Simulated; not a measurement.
Results of a calculation; reference values are marked as such.
Mn4+, 21 electrons, occupied as [Ne] 3s2 3p5.5 3d3 4f0.5 (fractional occupations, a model configuration). Code: a radial shooting solver on a logarithmic mesh with Libxc functionals. Model: Dirac Kohn-Sham, PBEsol, spin-unpolarised, spherical densities, finite nucleus; open shells fill j = l - 1/2 first; Fermi nuclear charge, rms radius 3.7057 fm.

Spin-orbit splittings of the eigenvalues, e(l+1/2) - e(l-1/2), with zeta = 2 splitting/(2l+1) and mean radii in bohr:

shell  occ.  splitting (eV)  zeta (eV)  <r> j=l-1/2  <r> j=l+1/2
2p        6           10.42      6.946       0.2451       0.2480
3p      5.5           1.397     0.9313       0.8562       0.8637
3d        3          0.1702    0.06807       0.9348       0.9371
4p        0          0.2261     0.1508        2.337        2.352
4d        0         0.02547    0.01019        2.936        2.940
4f      0.5       0.0008863  0.0002532        3.623        3.624
5f        0       0.0005736  0.0001639        6.403        6.403

Cost: the calculation behind this needed 0.14 s of wall time on one thread (processor not recorded).
